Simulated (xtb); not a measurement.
Relaxation of C4H4 (intended: SMILES C=C1C=C1; flat start with 0.03 A of noise). Method: GFN2-xTB (xtb 6.7.1).

```bash
xtb start.xyz --gfn 2 --chrg 0 --uhf 0 --ohess vtight --cycles 600 --iterations 500
```

```xyz
8

C     -0.056867     1.153302    -1.058743
C      0.016438     0.090284    -0.089516
C     -0.694959    -0.783905     1.032140
C      0.763546    -0.997696     0.644658
H      0.782864     1.440895    -1.701509
H     -0.960886     1.696062    -1.197936
H     -1.563240    -0.987267     1.595787
H      1.713104    -1.611674     0.775119
```

Output:

```
   -------------------------------------------------
          |                Calculation Setup                |
           -------------------------------------------------

          program call               : xtb start.xyz --gfn 2 --chrg 0 --uhf 0 --ohess vtight --cycles 600 --iterations 500
          coordinate file            : start.xyz


           -------------------------------------------------
          |                 G F N 2 - x T B                 |
           -------------------------------------------------

        Reference                      10.1021/acs.jctc.8b01176
      * Hamiltonian:
        H0-scaling (s, p, d)           1.850000    2.230000    2.230000
        zeta-weighting                 0.500000
      * Dispersion:
        s8                             2.700000
        a1                             0.520000
        a2                             5.000000
        s9                             5.000000
      * Repulsion:
        kExp                           1.500000    1.000000
        rExp                           1.000000
      * Coulomb:
        alpha                          2.000000
        third order                    shell-resolved
        anisotropic                    true
        a3                             3.000000
        a5                             4.000000
        cn-shift                       1.200000
        cn-exp                         4.000000
        max-rad                        5.000000


          ...................................................
          :                      SETUP                      :
          :.................................................:
          :  # basis functions                  20          :
          :  # atomic orbitals                  20          :
          :  # shells                           12          :
          :  # electrons                        20          :
          :  max. iterations                   500          :
          :  Hamiltonian                  GFN2-xTB          :
          :  restarted?                      false          :
          :  GBSA solvation                  false          :
          :  PC potential                    false          :
          :  electronic temp.          300.0000000     K    :
          :  accuracy                    1.0000000          :
          :  -> integral cutoff          0.2500000E+02      :
          :  -> integral neglect         0.1000000E-07      :
          :  -> SCF convergence          0.1000000E-05 Eh   :
          :  -> wf. convergence          0.1000000E-03 e    :
          :  Broyden damping             0.4000000          :
          :  net charge                          0          :
          :  unpaired electrons                  0          :
          ...................................................

 iter      E             dE          RMSdq      gap      omega  full diag
   1    -10.5017391 -0.105017E+02  0.569E+00    2.66       0.0  T
   2    -10.5057304 -0.399130E-02  0.364E+00    1.50       1.0  T
   3    -10.4815144  0.242159E-01  0.283E+00    2.63       1.0  T
   4    -10.5188619 -0.373475E-01  0.927E-01    2.04       1.0  T
   5    -10.5236422 -0.478027E-02  0.553E-01    1.93       1.0  T
   6    -10.5261376 -0.249540E-02  0.146E-01    1.88       1.0  T
   7    -10.5262746 -0.137015E-03  0.471E-02    1.91       1.0  T
   8    -10.5262767 -0.210562E-05  0.127E-02    1.92       2.8  T
   9    -10.5262774 -0.675013E-06  0.251E-03    1.92      14.1  T
  10    -10.5262774 -0.564332E-08  0.639E-04    1.92      55.3  T
  11    -10.5262774  0.133401E-09  0.446E-04    1.92      79.3  T

   *** convergence criteria satisfied after 11 iterations ***

         #    Occupation            Energy/Eh            Energy/eV
      -------------------------------------------------------------
         1        2.0000           -0.6288666             -17.1123
       ...           ...                  ...                  ...
         4        2.0000           -0.5281729             -14.3723
         5        2.0000           -0.4881003             -13.2819
         6        2.0000           -0.4663783             -12.6908
         7        2.0000           -0.4494000             -12.2288
         8        2.0000           -0.4366621             -11.8822
         9        2.0000           -0.4072603             -11.0821
        10        2.0000           -0.3435942              -9.3497 (HOMO)
        11                         -0.2732031              -7.4342 (LUMO)
        12                         -0.1899728              -5.1694
        13                         -0.0880997              -2.3973
        14                         -0.0513178              -1.3964
        15                         -0.0301247              -0.8197
       ...                                ...                  ...
        20                          0.5041575              13.7188
[...]
     4   6 C        2.887    -0.024    28.590     8.766
     5   1 H        0.926     0.028     2.611     2.527
     6   1 H        0.926     0.028     2.611     2.527
     7   1 H        0.927     0.056     2.251     2.346
     8   1 H        0.927     0.056     2.251     2.346

 Mol. C6AA /au·bohr⁶  :        772.348837
 Mol. C8AA /au·bohr⁸  :      18939.263522
 Mol. α(0) /au        :         45.100250


Wiberg/Mayer (AO) data.
largest (>0.10) Wiberg bond orders for each atom

 ---------------------------------------------------------------------------
     #   Z sym  total        # sym  WBO       # sym  WBO       # sym  WBO
 ---------------------------------------------------------------------------
     1   6 C    3.957 --     2 C    1.859     5 H    0.967     6 H    0.967
     2   6 C    3.929 --     1 C    1.859     4 C    1.018     3 C    1.018
     3   6 C    3.933 --     4 C    1.828     2 C    1.018     7 H    0.964
     4   6 C    3.933 --     3 C    1.828     2 C    1.018     8 H    0.964
     5   1 H    0.999 --     1 C    0.967
     6   1 H    0.999 --     1 C    0.967
     7   1 H    0.997 --     3 C    0.964
     8   1 H    0.997 --     4 C    0.964
 ---------------------------------------------------------------------------

Topologies differ in total number of bonds
Writing topology from bond orders to xtbtopo.mol

molecular dipole:
                 x           y           z       tot (Debye)
 q only:        0.017      -0.312       0.286
   full:        0.024      -0.443       0.404       1.526
molecular quadrupole (traceless):
                xx          xy          yy          xz          yz          zz
 q only:        0.603      -0.292      -0.288      -0.344      -0.431      -0.316
  q+dip:        2.086      -1.210      -0.943      -1.360      -2.266      -1.143
   full:        1.181      -0.578      -0.568      -0.676      -0.868      -0.613

           -------------------------------------------------
          |                Geometry Summary                 |
           -------------------------------------------------

      molecular mass/u    :       52.0747066
   center of mass at/Å    :        0.0060551      -0.1026160       0.0952839
  moments of inertia/u·Å² :        0.1719156E+02   0.7003804E+02   0.8722948E+02
rotational constants/cm⁻¹ :        0.9805760E+00   0.2406925E+00   0.1932561E+00

 * 6 selected distances

     #   Z          #   Z                                           value/Å
     1   6 C        2   6 C                                       1.3091703
     3   6 C        4   6 C                                       1.3237589 (max)
     1   6 C        5   1 H                                       1.0764966
     1   6 C        6   1 H                                       1.0765129
     3   6 C        7   1 H                                       1.0634556 (min)
     4   6 C        8   1 H                                       1.0634873

 * 2 distinct bonds (by element types)

   Z      Z             #   av. dist./Å        max./Å        min./Å
   1 H    6 C           4     1.0699881     1.0765129     1.0634556
Molecule has the following symmetry elements: (C2) 2*(sigma)
It seems to be the C2v point group
   6 C    6 C           2     1.3164646     1.3237589     1.3091703

           -------------------------------------------------
          |               Frequency Printout                |
           -------------------------------------------------
 projected vibrational frequencies (cm⁻¹)
eigval :       -0.00    -0.00     0.00     0.00     0.00     0.00
eigval :      335.79   374.92   714.97   728.30   733.75   806.30
eigval :      843.97   878.53   970.64   999.28  1062.70  1427.11
eigval :     1623.62  1956.05  3096.47  3112.30  3206.90  3228.41
 reduced masses (amu)
   1: 10.92   2: 11.13   3: 10.65   4:  9.89   5:  9.92   6:  7.84   7:  8.03   8: 10.57
   9:  3.97  10:  2.32  11:  3.38  12:  3.17  13:  6.04  14:  4.69  15:  6.94  16:  7.28
  17:  6.62  18:  2.47  19: 11.13  20: 11.56  21:  1.49  22:  2.09  23:  1.83  24:  2.29
 IR intensities (km·mol⁻¹)
   1:  0.38   2:  0.07   3:  0.47   4:  0.77   5:  0.85   6:  0.01   7:  0.67   8:  0.01
   9:  0.03  10:  0.01  11: 40.01  12: 28.99  13:  2.36  14:  7.92  15:  8.51  16:  1.96
  17:  0.04  18:  6.07  19: 20.53  20:179.92  21: 23.89  22: 43.50  23: 10.94  24:  4.27
 Raman intensities (Ä⁴*amu⁻¹)
   1:  0.00   2:  0.00   3:  0.00   4:  0.00   5:  0.00   6:  0.00   7:  0.00   8:  0.00
   9:  0.00  10:  0.00  11:  0.00  12:  0.00  13:  0.00  14:  0.00  15:  0.00  16:  0.00
  17:  0.00  18:  0.00  19:  0.00  20:  0.00  21:  0.00  22:  0.00  23:  0.00  24:  0.00
 output can be read by thermo (or use thermo option).
 writing <g98.out> molden fake output.
 recommended (thermochemical) frequency scaling factor: 1.0
           -------------------------------------------------
          |             Thermodynamic Functions             |
           -------------------------------------------------

c2v symmetry found (for desy threshold:  0.10E+00) used in thermo

          ...................................................
          :                      SETUP                      :
          :.................................................:
          :  # frequencies                          18      :
          :  # imaginary freq.                       0      :
          :  linear?                             false      :
          :  only rotor calc.                    false      :
          :  symmetry                              c2v      :
          :  rotational number                       2      :
          :  scaling factor                  1.0000000      :
          :  rotor cutoff                   50.0000000 cm⁻¹ :
          :  imag. cutoff                  -20.0000000 cm⁻¹ :
          :.................................................:

    mode    ω/cm⁻¹     T·S(HO)/kcal·mol⁻¹    T·S(FR)/kcal·mol⁻¹   T·S(vib)
   ------------------------------------------------------------------------
   ------------------------------------------------------------------------

   temp. (K)  partition function   enthalpy   heat capacity  entropy
                                   cal/mol     cal/K/mol   cal/K/mol   J/K/mol
 298.15  VIB   1.77                  840.489      8.483      3.949
         ROT  0.124E+05              888.752      2.981     21.708
         INT  0.219E+05             1729.241     11.464     25.657
         TR   0.364E+27             1481.254      4.968     37.756
         TOT                        3210.4951    16.4319    63.4130   265.3199

       T/K    H(0)-H(T)+PV         H(T)/Eh          T*S/Eh         G(T)/Eh
   ------------------------------------------------------------------------
    298.15    0.511625E-02    0.645765E-01    0.301296E-01    0.344469E-01
   ------------------------------------------------------------------------

         :::::::::::::::::::::::::::::::::::::::::::::::::::::
         ::                  THERMODYNAMIC                  ::
         :::::::::::::::::::::::::::::::::::::::::::::::::::::
         :: total free energy         -10.424635082817 Eh   ::
         ::.................................................::
         :: total energy              -10.459082029169 Eh   ::
         :: zero point energy           0.059460254188 Eh   ::
         :: G(RRHO) w/o ZPVE           -0.025013307836 Eh   ::
         :: G(RRHO) contrib.            0.034446946352 Eh   ::
         :::::::::::::::::::::::::::::::::::::::::::::::::::::

optimized geometry written to: xtbopt.xyz


           -------------------------------------------------
          | TOTAL ENERGY              -10.459082029169 Eh   |
          | TOTAL ENTHALPY            -10.394505525311 Eh   |
          | TOTAL FREE ENERGY         -10.424635082817 Eh   |
          | GRADIENT NORM               0.000574535389 Eh/α |
          | HOMO-LUMO GAP               3.503562914062 eV   |
           -------------------------------------------------
```

xtb reports convergence, with a final gradient norm of 0.00057 Eh/bohr. The structure is a C2v minimum with the intended bonds and no imaginary frequencies.
